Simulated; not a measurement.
Mg IV, 9 electrons, occupied as [He] 2s2 2p5. Calculated with a radial shooting solver on a logarithmic mesh with Libxc functionals: scalar-relativistic Kohn-Sham, r2SCAN, spin-polarised, spherical densities, finite nucleus; open shells are filled with parallel spins first; meta-GGA in the generalised Kohn-Sham scheme; Fermi nuclear charge, rms radius 3.057 fm.

Local quantities along the radius. ELF = 1/(1 + alpha^2) is the electron localisation function; alpha = (tau - tau_W)/tau_unif compares the Pauli kinetic energy density with that of the uniform gas (summed over spins). tau is taken from the large components.

```
   r/bohr * ELF (the largest magnitude, 1, reaches the edge; | marks zero)
 0.005097 |                                                      *
 0.006225 |                                                      *
 0.007665 |                                                      *
 0.009362 |                                                      *
  0.01143 |                                                      *
  0.01397 |                                                      *
  0.01706 |                                                      *
    0.021 |                                                      *
  0.02565 |                                                      *
  0.03133 |                                                      *
  0.03827 |                                                      *
  0.04674 |                                                      *
  0.05755 |                                                      *
  0.07029 |                                                      *
  0.08585 |                                                     *
   0.1049 |                                                    *
   0.1291 |                                               *
   0.1577 |                                *
   0.1926 |              *
   0.2352 |         *
   0.2873 |             *
   0.3538 |                            *
   0.4321 |                                        *
   0.5278 |                                             *
   0.6446 |                                               *
   0.7873 |                                              *
   0.9694 |                                          *
    1.184 |                                *
    1.446 |               *
    1.766 |   *
    2.157 *
```

On this mesh the ELF has minima near r = 0.24 bohr, which separate the shells, and maxima near 0.64 (0.87).

Cost: the calculation behind this needed 0.13 s on one thread (processor not recorded).
